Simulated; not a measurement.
One start relaxed at several levels (unnamed code in def2-TZVP; the program runs unrestricted): Si(Me)2, multiplicity 3.

```xyz
9

Si     0.0070     0.0437     1.2321
C      0.6114     1.3511     0.0035
H      0.0655     2.2625     0.2132
H      0.4112     1.0931    -1.0426
H      1.6633     1.5142     0.1583
C     -0.5747    -1.3475     0.0353
H      0.2242    -1.8525    -0.4229
H     -1.2327    -0.9445    -0.7449
H     -1.1751    -2.1201     0.5680
```
Charge 0, spin multiplicity 3.

Bonds are judged by distance (1.2 times the sum of covalent radii, 1.32 for bridging hydrogen, 1.5 where pieces are held stiffly; atoms across a flat four-ring of two O, N, S or halogen bridges, and doubly bridged s-block atoms, are not joined).

The multiplicity alone is fixed; the levels may sit in different spatial states.

```
level         first stationary point  lowering from it (kcal/mol)         final structure  point group  C–Si bonds (Å)   C–H bonds (Å)  lowest mode (cm⁻¹)  rough cost (core-s, shared machine)
------------  ----------------------  ---------------------------  ----------------------  -----------  --------------  --------------  ------------------  -----------------------------------
PBE                          minimum                          0.0  same bonds, bent, 119°          C2v           1.902  1.099 to 1.101                  97                                  100
r2SCAN                       minimum                          0.0  same bonds, bent, 118°          C2v           1.888  1.092 to 1.094                 105                                  300
B3LYP (VWN5)                 minimum                          0.0  same bonds, bent, 118°          C2v           1.901  1.091 to 1.093                 103                                  200
PBE0                         minimum                          0.0  same bonds, bent, 119°          C2v           1.888               ?                   ?                                  200
```

### Question
Estimate the withheld PBE0 entries.

### Answer

- PBE0, C–H bonds (Å): 1.092 to 1.093
- PBE0, lowest mode (cm⁻¹): 106

At the end point <S²> = 2.00.
PBE: At this level the state lies 22.3 kcal/mol above the end found at multiplicity 1.
r2SCAN: At this level the state lies 17.7 kcal/mol above the end found at multiplicity 1.
B3LYP (VWN5): At this level the state lies 25.8 kcal/mol above the end found at multiplicity 1.
PBE0: At this level the state lies 21.0 kcal/mol above the end found at multiplicity 1.
